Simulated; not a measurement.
The numbers below are computed, except where a source is named.
The oxygen ion O+, configuration [He] 2s1 2p3 3p1 (not the ground configuration). Code: a radial shooting solver on a logarithmic mesh with Libxc functionals. Model: Dirac Kohn-Sham, PBE, spin-unpolarised, spherical densities, point nucleus; open shells fill j = l - 1/2 first.

Normalised radial functions P(r) = r R(r) (large component), r in bohr:

r,2s1/2,3p1/2
0.006275,0.0664,0.0002
0.007978,0.0832,0.0004
0.01022,0.1046,0.0006
0.013,0.1299,0.0009
0.01665,0.1615,0.0015
0.02117,0.1977,0.0024
0.02691,0.2395,0.0037
0.03449,0.2879,0.0059
0.04384,0.3378,0.0092
0.05574,0.3870,0.0142
0.07142,0.4309,0.0219
0.0908,0.4571,0.0328
0.1164,0.4544,0.0490
0.1479,0.4077,0.0705
0.188,0.3030,0.0986
0.241,0.1237,0.1345
0.3063,-0.1165,0.1738
0.3894,-0.4009,0.2126
0.499,-0.6957,0.2432
0.6344,-0.9197,0.2507
0.8129,-1.0210,0.2194
1.033,-0.9592,0.1392
1.314,-0.7621,0.0079
1.684,-0.4938,-0.1664
2.14,-0.2604,-0.3409
2.743,-0.1022,-0.4833
3.486,-0.0303,-0.5446
4.432,-0.0060,-0.4908
5.68,-0.0007,-0.3377
7.22,0.0000,-0.1777
9.179,0.0000,-0.0664
11.76,0.0000,-0.0153

2s1/2: eigenvalue -50.310 eV, 1 radial node at r = 0.275 bohr, <r> = 1.04 bohr, 90 % of the charge inside 1.63 bohr. 3p1/2: eigenvalue -6.923 eV, 1 radial node at r = 1.33 bohr, <r> = 4.02 bohr, 90 % of the charge inside 6.01 bohr.

Time and hardware: the calculation behind this took 0.07 s of wall time on one thread (processor not recorded).
